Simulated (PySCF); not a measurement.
A mixed set of molecules. Method: TDDFT CAM-B3LYP/def2-SVPD, vertical, gas phase, core orbitals frozen in the response (PySCF 2.14.0, density-fitted response routines). Geometries: GFN2-xTB; one conformer of each isolated species. Triplets are in the Tamm–Dancoff approximation.

**Question.** Rank by computed HOMO energy, lowest first.
A. `C=C[SiH2]SC`
B. `C=C(C)[Si@@H](F)NC`
C. `C=C/P=C(\F)C(C)C`
D. `C(F)(=C(C(=C(F)F)F)F)F`
E. `C=[P@@]1(C)CC=C(F)C1`
F. `C=C[SiH2]C([SiH3])[SiH3]`
G. `C[C@@H]1C[Si@@H](CF)N1`
H. `O=S(=O)(O)c1ccoc1`

**Answer.** F (-9.24 eV), H (-8.97 eV), D (-8.59 eV), B (-8.40 eV), G (-8.14 eV), A (-8.01 eV), C (-7.77 eV), E (-6.76 eV).

| SMILES | HOMO (eV) | S1 (eV) | gap (eV) | T1 (eV) | α (au) | first f ≥ 0.01 (nm) | S1 mainly |
| --- | --- | --- | --- | --- | --- | --- | --- |
| C=C[SiH2]C([SiH3])[SiH3] | -9.24 | 6.64 | 9.83 | 4.35 | 117.0 | 187 | H-1→L (59%) |
| O=S(=O)(O)c1ccoc1 | -8.97 | 6.14 | 9.12 | 4.02 | 74.9 | 202 | H→L (95%) |
| FC(F)=C(F)C(F)=C(F)F | -8.59 | 5.71 | 8.28 | 3.19 | 58.3 | 206 | H→L+2 (91%) |
| C=C(C)[Si@@H](F)NC | -8.40 | 5.91 | 9.13 | 4.29 | 80.5 | 177 | H→L (84%) |
| C[C@@H]1C[Si@@H](CF)N1 | -8.14 | 5.88 | 9.25 | 5.56 | 79.7 | 211 | H→L (87%) |
| C=C[SiH2]SC | -8.01 | 5.39 | 8.37 | 4.32 | 84.7 | 230 | H→L (86%) |
| C=C/P=C(\F)C(C)C | -7.77 | 4.85 | 7.30 | 2.47 | 106.8 | 256 | H→L (96%) |
| C=[P@@]1(C)CC=C(F)C1 | -6.76 | 5.06 | 7.73 | 4.30 | 96.5 | 245 | H→L (76%) |

H and L stand for HOMO and LUMO.

- `C=C[SiH2]C([SiH3])[SiH3]`: Löwdin shares by element: HOMO carbon 73%, silicon 7% or more (atoms not listed hold the other 20%); LUMO carbon 52% or more, silicon 15% or more (atoms not listed hold the other 33%).
- `O=S(=O)(O)c1ccoc1`: Löwdin shares by element: HOMO carbon 84% (atoms not listed hold the other 16%); LUMO carbon 54% or more, oxygen 18% or more (atoms not listed hold the other 28%).
- `FC(F)=C(F)C(F)=C(F)F`: Löwdin shares by element: HOMO carbon 66% (atoms not listed hold the other 34%); LUMO carbon 72% (atoms not listed hold the other 28%).
- `C=C(C)[Si@@H](F)NC`: Löwdin shares by element: HOMO nitrogen 56%, carbon 12% or more, silicon 9%, hydrogen 6% or more (atoms not listed hold the other 17%); LUMO carbon 55% or more, silicon 12%, hydrogen 6% or more (atoms not listed hold the other 28%).
- `C[C@@H]1C[Si@@H](CF)N1`: Löwdin shares by element: HOMO nitrogen 54%, carbon 16% or more, silicon 9% (atoms not listed hold the other 21%); LUMO silicon 26%, carbon 21% or more, hydrogen 10% or more (atoms not listed hold the other 43%).
- `C=C[SiH2]SC`: Löwdin shares by element: HOMO sulfur 71%, carbon 10% or more, silicon 8%; LUMO carbon 57% or more, silicon 13%, sulfur 11% (atoms not listed hold the other 19%).
- `C=C/P=C(\F)C(C)C`: Löwdin shares by element: HOMO carbon 53% or more, phosphorus 27% (atoms not listed hold the other 20%); LUMO carbon 56% or more, phosphorus 26% (atoms not listed hold the other 18%).
- `C=[P@@]1(C)CC=C(F)C1`: Löwdin shares by element: HOMO carbon 61% or more, phosphorus 18%, hydrogen 7% or more; LUMO carbon 33% or more, hydrogen 8% or more (atoms not listed hold the other 58%).

Cost: 8 timed runs behind this (TDDFT CAM-B3LYP/def2-SVPD; inputs of 10 to 18 atoms) took 40 s to 2.8 min of wall time each (median 64 s), on one thread of various Arm Neoverse and Intel Xeon processors (where recorded). Some hosts were shared with other jobs, which can slow a run.
